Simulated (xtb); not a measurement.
Input for xtb:
```
$ xtb mol.xyz --gfn 2 --chrg -1 --uhf 1 --alpb dmso --json

# file mol.xyz
4

Sb     0.00190000    -0.00510000     0.74390000
H     -0.87650000    -1.04080000    -0.25290000
H     -0.46500000     1.28180000    -0.23730000
H      1.33960000    -0.23590000    -0.25370000
```

Predict the total energy from GFN2-xTB with ALPB(dmso) (xtb).

-3.885497 Ha

Estimate the partial charges in atom order that GFN2-xTB with ALPB(dmso) returns for this input.

Sb1 -0.01, H2 -0.33, H3 -0.33, H4 -0.33
